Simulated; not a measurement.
Fl, configuration [Rn] 5f14 6d10 7s2 7p2 (a chosen configuration; the ground configuration is not known).

Method: Dirac Kohn-Sham, PBE, spin-unpolarised, spherical densities, point nucleus; open shells are shared between the two j in proportion to 2j + 1; computed with a radial shooting solver on a logarithmic mesh with Libxc functionals.

Energy parts (eV):
total: -1359518.67
kinetic: 2048102.86
electron-nucleus: -3867438.95
Hartree: 479788.51
exchange-correlation: -19971.09

Orbitals (lengths in bohr, moments of r in powers of bohr; <r^-3> diverges for s and p1/2; r(90%) holds 90 % of the orbital's charge):
| orbital | occ. | eigenvalue (eV) | <1/r> | <r> | r(90%) | <r^-3> |
|---|---|---|---|---|---|---|
| 1s1/2 | 2 | -202976.3 | 203.5 | 0.009360 | 0.0180 | - |
| 2s1/2 | 2 | -41639.49 | 54.77 | 0.03848 | 0.0626 | - |
| 2p1/2 | 2 | -40314.23 | 54.23 | 0.02983 | 0.0527 | - |
| 2p3/2 | 4 | -28206.65 | 29.37 | 0.04370 | 0.0713 | 79400 |
| 3s1/2 | 2 | -11192.39 | 18.86 | 0.1026 | 0.153 | - |
| 3p1/2 | 2 | -10614.78 | 18.62 | 0.09506 | 0.146 | - |
| 3p3/2 | 4 | -7674.888 | 12.00 | 0.1198 | 0.180 | 21780 |
| 3d3/2 | 4 | -6888.597 | 11.90 | 0.1020 | 0.159 | 3951 |
| 3d5/2 | 6 | -6403.197 | 10.98 | 0.1086 | 0.167 | 2584 |
| 4s1/2 | 2 | -3225.645 | 7.927 | 0.2206 | 0.317 | - |
| 4p1/2 | 2 | -2955.318 | 7.762 | 0.2167 | 0.315 | - |
| 4p3/2 | 4 | -2112.735 | 5.521 | 0.2616 | 0.377 | 6441 |
| 4d3/2 | 4 | -1728.806 | 5.353 | 0.2528 | 0.373 | 1147 |
| 4d5/2 | 6 | -1596.893 | 5.025 | 0.2644 | 0.389 | 722.0 |
| 4f5/2 | 6 | -1093.754 | 4.815 | 0.2435 | 0.370 | 197.6 |
| 4f7/2 | 8 | -1054.723 | 4.693 | 0.2489 | 0.377 | 178.2 |
| 5s1/2 | 2 | -852.9303 | 3.640 | 0.4355 | 0.613 | - |
| 5p1/2 | 2 | -734.0012 | 3.506 | 0.4432 | 0.628 | - |
| 5p3/2 | 4 | -489.8490 | 2.641 | 0.5304 | 0.750 | 1860 |
| 5d3/2 | 4 | -327.2265 | 2.441 | 0.5586 | 0.804 | 301.1 |
| 5d5/2 | 6 | -293.4661 | 2.305 | 0.5839 | 0.840 | 185.4 |
| 6s1/2 | 2 | -162.8950 | 1.626 | 0.8808 | 1.24 | - |
| 6p1/2 | 2 | -119.7116 | 1.502 | 0.9388 | 1.33 | - |
| 5f5/2 | 6 | -100.6282 | 1.948 | 0.6670 | 1.000 | 38.51 |
| 5f7/2 | 8 | -93.2708 | 1.897 | 0.6828 | 1.02 | 34.13 |
| 6p3/2 | 4 | -66.6883 | 1.131 | 1.168 | 1.66 | 376.2 |
| 6d3/2 | 4 | -19.4045 | 0.8752 | 1.489 | 2.21 | 40.13 |
| 7s1/2 | 2 | -15.5548 | 0.6029 | 2.159 | 3.13 | - |
| 6d5/2 | 6 | -15.1038 | 0.8085 | 1.603 | 2.40 | 22.85 |
| 7p1/2 | 0.666667 | -6.6410 | 0.4777 | 2.699 | 4.06 | - |
| 7p3/2 | 1.33333 | -2.5059 | 0.3144 | 4.018 | 6.22 | 22.07 |

The highest occupied level is 7p3/2 at -2.506 eV. The density falls to 0.001 e/bohr^3 at r = 4.79 bohr. Summed over all electrons, <r^2> = 94.94 bohr^2, which gives a Langevin (diamagnetic) susceptibility term of -75.2 x 10^-6 cm^3/mol.

Run on one thread of a shared host, so times are rough (Arm Neoverse V2): 0.24 s of CPU time, 0.24 s wall, 15 iterations on 2728 mesh points.
